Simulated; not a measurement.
The numbers below are computed, except where a source is named.
Cu+, 28 electrons, occupied as [Ar] 3d9.5 4d0.5 (fractional occupations, a model configuration). Code: a radial shooting solver on a logarithmic mesh with Libxc functionals. Model: non-relativistic Kohn-Sham, TPSS, spin-polarised, spherical densities, point nucleus; open shells are filled with parallel spins first; meta-GGA in the generalised Kohn-Sham scheme.

Radial electron density D(r) = 4 pi r^2 rho(r):

r (bohr),D(r) (e/bohr),spin D(r)
0.002326,0.9885,-0.00000567
0.002708,1.310,-0.00000752
0.003153,1.731,-0.00000992
0.003641,2.244,-0.0000129
0.004239,2.938,-0.0000168
0.004934,3.824,-0.0000219
0.005699,4.879,-0.0000279
0.006634,6.264,-0.0000358
0.007723,7.971,-0.0000455
0.00892,9.920,-0.0000566
0.01038,12.35,-0.0000703
0.01199,15.02,-0.0000853
0.01396,18.17,-0.000103
0.01625,21.58,-0.000122
0.01877,24.92,-0.000140
0.02185,28.33,-0.000158
0.02544,31.34,-0.000174
0.02938,33.51,-0.000183
0.0342,34.81,-0.000184
0.03982,34.89,-0.000167
0.04598,33.86,-0.000121
0.05353,31.91,-0.00000594
0.06232,29.71,0.000259
0.07197,28.16,0.000803
0.08378,27.90,0.00202
0.09754,29.53,0.00451
0.1126,32.62,0.00901
0.1311,36.50,0.0177
0.1527,39.40,0.0329
0.1763,39.76,0.0560
0.2053,36.85,0.0925
0.237,31.50,0.141
0.276,24.91,0.209
0.3213,19.74,0.292
0.371,17.72,0.379
0.4319,18.63,0.464
0.5028,21.00,0.526
0.5807,22.53,0.550
0.676,21.88,0.533
0.787,18.85,0.474
0.9089,14.74,0.394
1.058,10.31,0.302
1.232,6.626,0.216
1.423,4.097,0.147
1.656,2.343,0.0911
1.928,1.279,0.0530
2.227,0.6886,0.0330
2.592,0.3411,0.0262
3.018,0.1665,0.0303
3.485,0.09429,0.0404
4.057,0.07469,0.0575
4.686,0.08383,0.0789
5.455,0.09678,0.0958
6.35,0.09668,0.0965
7.334,0.07363,0.0736
8.538,0.04484,0.0448
9.939,0.02245,0.0224
11.48,0.009363,0.00936
13.36,0.002751,0.00275
15.56,0.0005575,0.000557

D(r) has 4 maxima, at r = 0.0373, 0.167, 0.604, 5.96 bohr, and minima at 0.0792, 0.380, 4.02 bohr, inside which lie 2.10, 10.87, 27.55 electrons.

The calculation behind this took 0.3 s of wall time on one thread (processor not recorded).
